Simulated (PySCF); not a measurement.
Cards and structures have been mixed up. Pair them.

Structures:
1. `COC(=O)[SiH2]O[SiH3]`
2. `CCC(=O)O`
3. `Fc1ccccc1F`
4. `CC(C)(C)CN`

Card P (geometry GFN2-xTB):
* Rotational constants A, B, C: 10.256, 3.857, 2.903 GHz
* Static isotropic polarisability (CAM-B3LYP/def2-SVPD): 44.7 au
* HOMO energy (CAM-B3LYP/def2-SVPD): -9.72 eV
* Lowest singlet excitation (TDDFT CAM-B3LYP/def2-SVPD): 5.97 eV (208 nm, f = 0.000)
* Point group: Cs
* Largest of the computed one-bond spin–spin couplings (means over like bonds) (B3LYP/pcJ-1, spin–dipole term left out): 13C–1H +134.5 (×3), 13C–1H +134.1 (×2), 17O–1H -77.7, 13C–13C +58.7, 13C–13C +36.6, 17O–13C +33.8, 17O–13C +29.8 Hz
* Dipole moment (CAM-B3LYP/def2-SVPD): 1.73 D

Card Q (geometry GFN2-xTB):
* Rotational constants A, B, C: 4.403, 2.591, 2.572 GHz
* Static isotropic polarisability (PBE0/def2-SVPD): 71.4 au
* Lowest triplet excitation (Tamm–Dancoff) (TDA PBE0/def2-SVPD): 5.91 eV
* Dipole moment (PBE0/def2-SVPD): 1.21 D
* Lowest singlet excitation (TDDFT PBE0/def2-SVPD): 6.17 eV (201 nm, f = 0.007)
* HOMO energy (PBE0/def2-SVPD): -6.84 eV

Card R (geometry GFN2-xTB):
- Rotational constants A, B, C: 3.941, 0.922, 0.764 GHz
- Static isotropic polarisability (CAM-B3LYP/def2-SVPD): 84.5 au
- 13C chemical shifts (computed TMS as zero) by class (GIAO PBE0/pcSseg-1): 190.3 (1 C), 51.0 (1 C) ppm
- Dipole moment (CAM-B3LYP/def2-SVPD): 1.79 D
- HOMO energy (CAM-B3LYP/def2-SVPD): -9.25 eV
- Lowest singlet excitation (TDDFT CAM-B3LYP/def2-SVPD): 5.18 eV (239 nm, f = 0.004)
- Isotropic shieldings of nuclei other than C and H, by class (GIAO PBE0/pcSseg-1): -166 (1 O), 124 (1 O), 336 (1 O), 386 (1 Si), 403 (1 Si) ppm

Card S (geometry GFN2-xTB):
- Rotational constants A, B, C: 3.234, 2.247, 1.326 GHz
- Static isotropic polarisability (CAM-B3LYP/def2-SVPD): 67.0 au
- Lowest singlet excitation (TDDFT CAM-B3LYP/def2-SVPD): 5.48 eV (226 nm, f = 0.013)
- Strongest line among the 8 lowest singlet transitions (TDDFT CAM-B3LYP/def2-SVPD): S4 at 7.21 eV (172 nm, f = 0.595)
- Lowest triplet excitation (Tamm–Dancoff) (TDA CAM-B3LYP/def2-SVPD): 4.16 eV
- Point group: C2v
- HOMO energy (CAM-B3LYP/def2-SVPD): -8.71 eV

Species are written as SMILES; each is one conformer at its optimised geometry, gas phase, non-relativistic unless stated; the electronic structure was computed with PySCF and density fitting. NMR classes are plain means over equivalent atoms (diastereotopic ones count apart unless rotation or inversion swaps them), as if these changed places fast.

Q: Which card belongs to which structure?

A: P = 2, Q = 4, R = 1, S = 3. What ties each card to its structure:
- 1 (card R), C2H8O3Si2, monoisotopic mass 136.0 u, 7 heavy atoms: 2 C in 2 classes; the least shielded carbon (190.3 ppm) is a carbonyl carbon; an asymmetric top with C = 0.764 GHz, the lowest such constant on the cards; polarisability 84.5 au for 72 electrons; dipole 1.79 D.
- 2 (card P), C3H6O2, monoisotopic mass 74.0 u, 5 heavy atoms: point group Cs; an asymmetric top with C = 2.903 GHz, the highest such constant on the cards; polarisability 44.7 au for 40 electrons; dipole 1.73 D.
- 3 (card S), C6H4F2, monoisotopic mass 114.0 u, 8 heavy atoms: point group C2v; an asymmetric top with C = 1.326 GHz; polarisability 67.0 au for 58 electrons.
- 4 (card Q), C5H13N, monoisotopic mass 87.1 u, 6 heavy atoms: a nearly prolate symmetric top with C = 2.572 GHz; polarisability 71.4 au for 50 electrons; dipole 1.21 D.

Wall time of the runs: B3LYP/pcJ-1 indirect spin-spin coupling (11 atoms), 11 s; PBE0/pcSseg-1 NMR shielding (15 atoms), 42 s; TDDFT CAM-B3LYP/def2-SVPD (3 runs, 11 to 15 atoms), 18 s to 2.2 min each; TDDFT PBE0/def2-SVPD (19 atoms), 95 s. They ran on one thread of AMD EPYC or Arm Neoverse N1 (where recorded). Each time covers all that its run computed. Some hosts were shared, so the times are rough.
